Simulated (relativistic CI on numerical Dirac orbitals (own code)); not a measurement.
# Bh XLIV: q coefficients and field-shift factors

Method of calculation: Dirac-Coulomb-Breit CI, KLI orbitals optimised for each configuration, derivatives by finite differences, unscaled Slater integrals, QED left out (own radial code, finite nucleus).

Configurations in the expansion (outside the closed core [Kr] 4d10 4f14): 5s2 5p2, 5s 5p3, 5s2 5p 5d, 5p4, 5s2 5d2, 5s2 5p 5f, 5s 5p2 5d, 5s2 5f2. Levels of other configurations are missing.

With x = (α/α₀)² − 1 an excitation energy changes as ω = ω₀ + qx; K = 2q/ω₀ is the relative enhancement. Terms are leading LS components, so labels can repeat. The field-shift factor is F = δν/δ⟨r²⟩ for the transition from the lowest level.

Lowest level 5s2 5p2 3P_0.

```csv
Level,ω₀ (cm⁻¹),q (cm⁻¹),F (GHz/fm²)
5s2 5p2 3P_1,1558150,2.62e+06,-3680
5s2 5p2 1D_2,1585722,2.613e+06,-3670
5s 5p3 3P°_2,2385765,2.858e+06,-19300
5s 5p3 3D°_1,2488076,2.834e+06,-18800
5s2 5p 5d 3F°_2,2806896,2.694e+06,-3510
5s2 5p 5d 3D°_1,2927037,2.665e+06,-3930
5s2 5p 5d 3P°_2,3149116,2.99e+06,-3680
5s2 5p 5d 3F°_3,3153358,2.988e+06,-3470
5s2 5p2 3P_2,3166385,5.235e+06,-7430
5s2 5p2 1S_0,3228461,5.236e+06,-7420
5s 5p2 5d 3D_1,3631233,2.948e+06,-19400
5s 5p2 5d 3D_2,3656884,2.946e+06,-19300
5s 5p3 3D°_2,3910205,5.445e+06,-22900
5s 5p2 5d 3D_3,3954757,3.239e+06,-19200
5s 5p3 3D°_3,3978098,5.454e+06,-22700
5s 5p2 5d 3F_2,4006998,3.227e+06,-19300
5s 5p3 3P°_0,4014128,5.443e+06,-22500
5s 5p3 3P°_1,4075102,5.456e+06,-22600
5s 5p3 1D°_2,4081567,5.425e+06,-22100
5s 5p3 3S°_1,4088321,5.431e+06,-22700
5s2 5p 5d 3D°_2,4474327,5.297e+06,-7810
5s2 5p 5d 3P°_0,4487406,5.3e+06,-7530
5s2 5p 5d 3F°_3,4489213,5.297e+06,-7180
```

At this charge energies of transitions that change n are usually good to better than 1 %, and those within a shell (Δn = 0) to a few per cent.

(1) Which transition from the lowest level has the largest |K|?

Answers

(1) 5s2 5p2 3P_1 at 1558150 cm⁻¹, K = 3.36.
